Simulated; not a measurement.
Input file for C2H6AlClO2, SMILES `C[O][Al]([OH])[CH2]Cl`:

```yaml
crystal:
  periodic: [false, false, false]
  atoms:
    - {symbol: C, position_ang: [-0.054208, -1.776335, 1.068879]}
    - {symbol: O, position_ang: [0.526415, -1.189375, -0.058154]}
    - {symbol: Al, position_ang: [0.489347, 0.334160, -0.766215]}
    - {symbol: O, position_ang: [1.206407, 0.586343, -2.274130]}
    - {symbol: C, position_ang: [-0.388511, 1.846854, 0.093997]}
    - {symbol: Cl, position_ang: [-2.114712, 1.330745, -0.145576]}
    - {symbol: H, position_ang: [-0.684171, -1.077297, 1.632561]}
    - {symbol: H, position_ang: [0.724001, -2.152653, 1.741220]}
    - {symbol: H, position_ang: [-0.680603, -2.623422, 0.770743]}
    - {symbol: H, position_ang: [1.582522, -0.121056, -2.795145]}
    - {symbol: H, position_ang: [-0.279664, 2.810573, -0.400307]}
    - {symbol: H, position_ang: [-0.249921, 1.976363, 1.166128]}
basis:
  gaussian: {orbitals: def2-TZVPP}
correlation: {method: ccsd_t}
```

```sh
$ dft run in.yaml --threads 2 --pin off --events-out ev --progress --plain --max-ram 22528MiB --backend cuda --devices 0, --max-vram 18GiB
```

The program prints (abridged):

```
Functional definition: HF
1746 factors; integrals over basis functions are off by at most 1.2e-3 eV
mean field evaluation 1: about -25317.5465 eV, gradient 5.2e1 eV
mean field evaluation 2: about -25317.8093 eV, gradient 5.2e1 eV
mean field evaluation 4: about -25322.9581 eV, gradient 4.0e0 eV
mean field evaluation 8: about -25323.0362 eV, gradient 2.8e-1 eV
mean field -25323.03656167 eV, -930.6044290706 hartree, gradient 3.0e-6 eV, S^2 0.000000; 0 other end points of the search recorded, 0 dependent functions left out
14 core orbitals not correlated: weight in the atoms' cores, before any rotation towards them, 1.000 or more for the frozen orbitals, at most 0.000 for the correlated occupied ones
reference -25323.03656167 eV, -930.6044290706 hartree; 18, 18 occupied and 260, 260 virtual orbitals, 1746 factors
second order -29.59249175 eV of doubles, -0.00000000 eV of singles
cycle   1  -29.99761991 eV  change   -4.1e-1 eV  update   1.1e-1
cycle   2  -30.65494159 eV  change   -6.6e-1 eV  update   3.2e-2
cycle   3  -30.81362035 eV  change   -1.6e-1 eV  update   1.7e-2
cycle   4  -30.79953898 eV  change    1.4e-2 eV  update   3.9e-3
cycle   5  -30.79819817 eV  change    1.3e-3 eV  update   1.8e-3
cycle   6  -30.79910710 eV  change   -9.1e-4 eV  update   5.4e-4
cycle   7  -30.79880845 eV  change    3.0e-4 eV  update   2.2e-4
cycle   8  -30.79873683 eV  change    7.2e-5 eV  update   6.3e-5
cycle   9  -30.79876172 eV  change   -2.5e-5 eV  update   2.7e-5
perturbative correction -1.18500525 eV, -0.0435481398 hartree
Total energy: -25355.02032864 eV, -931.7798108275 hartree
```

Hardware: 2 threads of an AMD EPYC 7R13 on a shared host and a share of an NVIDIA H100 80 GB. Wall time 12 s, peak host memory 0.88 GiB.

Correlation energy per correlated electron: -0.888 eV. T1 diagnostic: 0.0115.
